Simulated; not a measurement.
Computed with an electronic-structure code on PBE0-D4/def2-TZVP structures; ΔE is electronic, products minus reactants. CBS: MP2 limit from def2 TZ/QZ plus the TZ coupled-cluster correction, frozen cores. DFT in def2-TZVPP. HSE06 is defined as in plane-wave codes. For Ge outer-core shells are correlated without core-valence functions, which leaves a few kJ/mol of doubt a bond. Scalar relativity is left out up to krypton. One conformer a species, not always the lowest.

Reaction (substitution at a C–Al bond): triethylaluminium + `[OH][GeH]([F])[F]` → `CC[O][GeH]([F])[F]` + `C[CH2][AlH][CH2]C`

```tsv
level	ΔE (kcal/mol)	difference from CCSD(T)/CBS
PBE-D4	18.1	-0.2
r2SCANh-D4	18.2	-0.1
r2SCAN0-D4	18.2	-0.1
HSE06-D4	18.2	-0.1
ωB97X-V	16.5	-1.8
PBE-QIDH	18.3	0.0
BLYP	16.2	-2.1
r2SCAN	17.9	-0.4
HSE06	17.9	-0.4
BHLYP	15.8	-2.5
MP2/def2-SVP	15.5	-2.8
CCSD(T)/def2-SVP	13.6	-4.7
CCSD/def2-TZVPP	17.3	-1.0
SCS-MP2/def2-QZVPP	17.9	-0.4
HF/CBS(def2)	13.3	-5.0
MP2/CBS(def2)	20.0	1.7
CCSD(T)/CBS	18.3	0
```

Largest T1 diagnostic among the species: 0.012.

At CCSD(T), def2-SVP lies −4.7 kcal/mol from the extrapolated value and def2-TZVPP −0.7 kcal/mol. Leaving LDA and LC-ωPBE aside and taking each functional with its dispersion term where it has one, the values, not all of them listed here, spread over 3.5 kcal/mol, from B97M-V to PBE-QIDH. In def2-TZVPP, CCSD(T) changes the Hartree–Fock value by +4.2 kcal/mol (the triples alone add +0.4 kcal/mol) and MP2 changes it by +5.9 kcal/mol.

CCSD(T)/CBS has its own doubt, a few kJ/mol and more with outer-core shells, so smaller differences from it don't rank the levels.

Wall times of runs on species here (6 to 22 atoms): LC-wPBE/def2-TZVPP single point (3 runs), 3.9 to 20 s each on 2 to 4 threads, plus one NVIDIA H100 GPU for 2 of the runs; PBE0-D4/def2-TZVP vibrational analysis (3 runs), 73 s to 5 min each on 2 to 4 threads, plus one NVIDIA H100 GPU for one of the runs. They ran on AMD EPYC 7R13 or Arm Neoverse V1 (where recorded). Some hosts and some GPUs were shared, and the program was a development build.
